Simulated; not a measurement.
BF2, charge +1, singlet, geometry from GFN2-xTB (a state made from the parent by changing its charge); WB97M-V/def2-TZVP run with an electronic-structure code.

Input for the program:
Input:
```yaml
crystal:
  periodic: [false, false, false]
  atoms:
    - {symbol: F, position_ang: [-0.00000000, -0.00000000, -1.21895791]}
    - {symbol: B, position_ang: [0.00000000, 0.00000000, 0.00000000]}
    - {symbol: F, position_ang: [0.00000000, 0.00000000, 1.21895791]}
basis:
  gaussian:
    orbitals: def2-TZVP
hamiltonian:
  xc: {name: wB97M-V}
total_charge: 1
```

What does the program print? Leave out banner, timings and long lists.


```
Functional definition: wB97M-V
481 factors; their error is unknown
100 factors; integrals over basis functions are off by at most 4.7e-5 eV
mean field evaluation 1: about -6095.1131 eV, gradient 8.1e1 eV
mean field evaluation 2: about -6091.8714 eV, gradient 9.7e1 eV
mean field evaluation 4: about -6103.5626 eV, gradient 7.2e-1 eV
mean field evaluation 8: about -6103.5785 eV, gradient 1.3e-1 eV
mean field evaluation 16: about -6103.5785 eV, gradient 5.4e-6 eV
mean field -6103.57854673 eV, -224.3023744380 hartree, gradient 5.4e-6 eV, S^2 0.000000; 0 other end points of the search recorded, 0 dependent functions left out
reference -6103.57856788 eV, -224.3023752153 hartree; 11, 11 occupied and 82, 82 virtual orbitals, 481 factors
Total energy: -6103.57856788 eV, -224.3023752153 hartree
```
